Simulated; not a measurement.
A set of 12 reactions (group exchange), with CCSD(T)/CBS values in kJ/mol:

```
                                                                           reaction      ΔE
                                        `CC(=N)BO` + `CCBNC` → `CCBBO` + `CNC(C)=N`   174.9
                              `[SiH3]C#CC=S` + `O=CCO` → `O=CC(O)[SiH3]` + `C#CC=S`    49.1
  `[OH][GeH2][O][SiH3]` + `N=[CH][AlH2]` → `N=[C]([AlH2])[SiH3]` + `[OH][GeH2][OH]`   114.6
 `C[SiH](O)[O][GeH2][OH]` + `[OH][GeH3]` → `C[SiH](O)[GeH2][OH]` + `[OH][GeH2][OH]`   136.1
                  `C=[C](F)[InH][CH3]` + `CC#COC` → `C[O][InH][CH3]` + `C=C(F)C#CC`  -135.4
              `C=C(S)[SiH2][SiH3]` + `FB[SeH]` → `FB([SiH3])[SeH]` + `C=C([SiH3])S`    22.2
                    `B[SiH2][SiH2][SiH2]Cl` + `CF` → `B[SiH2][SiH2]CF` + `[SiH3]Cl`    36.5
`[CH3][Al]([Cl])[Cl]` + `C[SiH2]C(O)(F)F` → `C[SiH2][Al]([CH3])[Cl]` + `OC(F)(F)Cl`   217.9
                  `BN([SiH3])[SiH2]F` + `C/C=N/C` → `C/C=N\[SiH3]` + `BN(C)[SiH2]F`    30.7
                              `C[S][Zn][NH2]` + `BC=C` → `[BH2][Zn][NH2]` + `C=CSC`   156.3
                   `C[CH](C)[AlH][NH2]` + `CC(N)O` → `C[CH](C)[AlH][OH]` + `CC(N)N`   -42.3
                    `O=CC[SiH2]O` + `FC(F)[SiH3]` → `O=CC(F)(F)[SiH3]` + `C[SiH2]O`    17.6
```

Computed with an electronic-structure code on PBE0-D4/def2-TZVP structures; ΔE is electronic, products minus reactants. CCSD(T)/CBS adds triple-zeta CCSD(T) − MP2 to the extrapolated MP2 energy (def2 sets, frozen cores). This one scheme is used for every species. Double bonds are as drawn, so ΔE can hold a change between cis and trans. Functionals use def2-TZVPP. B3LYP here is the variant with VWN-RPA as its local correlation; programs differ in this. def2 core potentials past Kr. For Ge, In, Se outer-core shells are correlated without core-valence functions, which leaves a few kJ/mol of doubt a bond. Scalar relativity is left out up to krypton. Each species was taken in one conformer, which may not be the lowest. Close contacts that the SMILES don't draw, and that count in the energies: Cl···B 2.10 Å in `B[SiH2][SiH2][SiH2]Cl`; F···B 1.84 Å in `B[SiH2][SiH2]CF`.

Q: Give the mean, mean absolute and largest difference (level minus CCSD(T)/CBS, kJ/mol) for: PBE-D4, r2SCAN-D4, PBE0-D4, B3LYP-D4, B2PLYP, PBE, B3LYP, HF/def2-TZVPP, SCS-MP2/def2-TZVPP, CCSD/def2-TZVPP, MP2/def2-QZVPP, SCS-MP2/def2-QZVPP, HF/CBS(def2), CCSD/CBS(def2). (Best estimate.)

A: Computed: 
```csv
level,mean,mean absolute,largest
PBE-D4,-6.8,12.6,-25.6
r2SCAN-D4,-3.1,4.5,-14.3
PBE0-D4,-2.8,9.1,-19.1
B3LYP-D4,-1.3,3.0,-8.3
B2PLYP,-0.6,2.8,-9.3
PBE,-7.5,12.0,-26.3
B3LYP,-2.5,5.1,-11.8
HF/def2-TZVPP,6.0,13.0,-31.0
SCS-MP2/def2-TZVPP,1.5,3.6,8.2
CCSD/def2-TZVPP,1.0,3.2,8.6
MP2/def2-QZVPP,1.4,2.9,6.9
SCS-MP2/def2-QZVPP,1.5,3.5,7.6
HF/CBS(def2),6.3,13.4,-31.3
CCSD/CBS(def2),0.8,1.9,5.0
```

The largest T1 diagnostic in the set is 0.016, for `C#CC=S` (customary mark 0.02).

CCSD(T)/CBS is a level of theory with its own doubt, and the functionals carry their triple-zeta basis error, so these figures describe this set and don't rank the functionals.

Wall times of runs on species here (5 to 15 atoms): PBE-D4/def2-TZVPP single point (47 runs), 0.4 to 7 s each on 2 to 4 threads, plus one NVIDIA H100 GPU for 3 of the runs; B3LYP-D4/def2-TZVPP single point (47 runs), 0.55 to 12 s each on 2 to 4 threads, plus one NVIDIA H100 GPU for 3 of the runs; r2SCAN-D4/def2-TZVPP single point (47 runs), 0.75 to 8.1 s each on 2 to 4 threads, plus one NVIDIA H100 GPU for 3 of the runs; MP2/def2-QZVPP single point (41 runs), 5 to 46 s each on 2 to 4 threads, plus one NVIDIA H100 GPU for 3 of the runs; PBE0-D4/def2-TZVP relaxation (47 runs), 2.2 s to 2.1 min each on 2 to 4 threads, plus one NVIDIA H100 GPU for 3 of the runs; PBE0-D4/def2-TZVP vibrational analysis (29 runs), 7.5 s to 4.8 min each on 2 to 4 threads, plus one NVIDIA H100 GPU for one of the runs. They ran on various AMD EPYC, Arm Neoverse and Intel Xeon processors (where recorded). Some hosts and some GPUs were shared, so the times are rough. The program was a development build.
